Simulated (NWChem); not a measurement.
```
               SMILES   formula       geometry optimised at
-  ------------------  --------  --------------------------
A       F[SiH](F)OC#N  CHF2NOSi               PBE0/def2-SVP
B         CC([SiH3])C   C3H10Si               PBE0/def2-SVP
C  N([Si](F)(F)F)=C=O   CF3NOSi  B3LYP/6-31G* (spherical d)
D            Sc1cncs1   C3H3NS2               PBE0/def2-SVP
```

Task: Rank by dipole moment, lowest first, as NWChem gives it at B3LYP/6-311G**. Flexible species stand in one conformer each, which need not be the lowest.

Result: C (0.31 D), B (0.85 D), D (1.48 D), A (3.38 D)
